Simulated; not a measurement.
Species: Og. Configuration: [Rn] 5f14 6d10 7s2 7p6 (a chosen configuration; the ground configuration is not known). Calculated with a radial shooting solver on a logarithmic mesh with Libxc functionals: Dirac Kohn-Sham, PBE, spin-unpolarised, spherical densities, point nucleus.

Normalised radial functions P(r) = r R(r) (large component), r in bohr:

```
   r/bohr * 5f7/2, o 6p3/2, + 7s1/2 (the largest magnitude, 1.44, reaches the edge; | marks zero, & curves that meet)
 0.000689                             &+
 0.001114                             & +
 0.001785                             & +
 0.002885                             & +
 0.004662                             *&
 0.007535                             & o
  0.01218                            +*   o
  0.01952                           + *    o
  0.03155                           + |*  o
  0.05099                           o | +*
   0.0824                      o      |  +    *
   0.1332                         +   | o            *
   0.2152                            +|       o  *
    0.345                 *  o        |     +
   0.5575  *                   +   o  |
    0.901              *            + |                     o
    1.456                          *  |            o  +
    2.353                             * o        +
    3.773                             & +
    6.097                             &
    9.853                             &
```

5f7/2: eigenvalue -146.79 eV, 1 radial node at r = 0.279 bohr, <r> = 0.621 bohr, 90 % of the charge inside 0.923 bohr. 6p3/2: eigenvalue -96.269 eV, 4 radial nodes at r = 0.0454, 0.126, 0.277, 0.584 bohr, <r> = 1.06 bohr, 90 % of the charge inside 1.49 bohr. 7s1/2: eigenvalue -27.786 eV, 6 radial nodes at r = 0.00855, 0.0394, 0.104, 0.225, 0.451, 0.934 bohr, <r> = 1.79 bohr, 90 % of the charge inside 2.55 bohr.

Cost: the run behind this took 0.32 s (wall time) on one thread of Arm Neoverse N1. The host was shared, so the time is rough.
